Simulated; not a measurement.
Reactions of CH₅FSiZn, SMILES `[F][Zn][CH2][SiH3]`.

Program: an electronic-structure code. Geometries: PBE0-D4/def2-TZVP. ΔE: electronic, gas phase. CCSD(T)/CBS is the MP2 limit (def2-TZVPP, def2-QZVPP) plus CCSD(T) − MP2 in def2-TZVPP, frozen cores. This one scheme is used for every species. Functionals use def2-TZVPP. For Br outer-core shells are correlated without core-valence functions, which leaves a few kJ/mol of doubt a bond. Scalar relativity is left out up to krypton. One conformer a species, not always the lowest.

```
                                                                          reaction  MP2/CBS(def2) (kcal/mol)  ωB97X-V (kcal/mol)  B2PLYP (kcal/mol)  ωB97M-V (kcal/mol)
                            `[F][Zn][CH2][SiH3]` + HBr → `[F][Zn][Br]` + `C[SiH3]`                     -32.5               -32.7              -32.2               -32.0
                                `[F][Zn][CH2][SiH3]` + H₂ → `[F][ZnH]` + `C[SiH3]`                      -2.8                -7.5               -7.4                -7.3
     `[F][Zn][CH2][SiH3]` + `BC(F)[SiH2]F` → `BC([SiH3])[SiH2]F` + `F[CH2][Zn][F]`                      -3.0                -2.1               -1.3                -2.3
                               `[F][Zn][CH2][SiH3]` + H–F → `F[CH2][Zn][F]` + SiH₄                      35.4                27.0               27.8                28.4
                           `[F][Zn][CH2][SiH3]` + BH₃ → `[BH2][Zn][F]` + `C[SiH3]`                       2.7                -0.4               -0.1                -0.6
`[F][Zn][CH2][SiH3]` + `[OH][AlH][CH2]F` → `F[CH2][AlH][O][SiH3]` + `[CH3][Zn][F]`                     -24.3               -24.4              -25.5               -24.3
            `[F][Zn][CH2][SiH3]` + tert-butanol → `CC(C)(C)[O][Zn][F]` + `C[SiH3]`                      -5.6                -6.0               -6.2                -4.8
                               `[F][Zn][CH2][SiH3]` + NH₃ → `N[CH2][Zn][F]` + SiH₄                      28.4                24.8               25.1                25.8
                                  `[F][Zn][CH2][SiH3]` → `[CH3][Zn][F]` + `[SiH2]`                      62.5                59.7               56.0                56.3
```

(1) Give the CCSD(T)/CBS values in the same order. (Best estimate.)

Largest T1 diagnostic: 0.018, for `[F][ZnH]`.

## Answers

(1) Computed: -33.3, -5.1, -2.6, 31.8, 1.0, -24.1, -6.2, 26.9, 57.7 kcal/mol.

Wall-clock times of runs on species here (2 to 16 atoms): PBE0-D4/def2-TZVPP single point (21 runs), 0.05 to 6 s each on 2 to 4 threads, plus one NVIDIA H100 GPU for one of the runs; wB97X-V/def2-TZVPP single point (21 runs), 0.15 to 13 s each on 2 to 4 threads, plus one NVIDIA H100 GPU for one of the runs; wB97M-V/def2-TZVPP single point (21 runs), 0.15 to 19 s each on 2 to 4 threads, plus one NVIDIA H100 GPU for one of the runs; MP2/def2-QZVPP single point (5 runs), 16 to 50 s each on 2 to 4 threads. They ran on various AMD EPYC, Arm Neoverse and Intel Xeon processors (where recorded). Some hosts and some GPUs were shared, and the program was a development build.
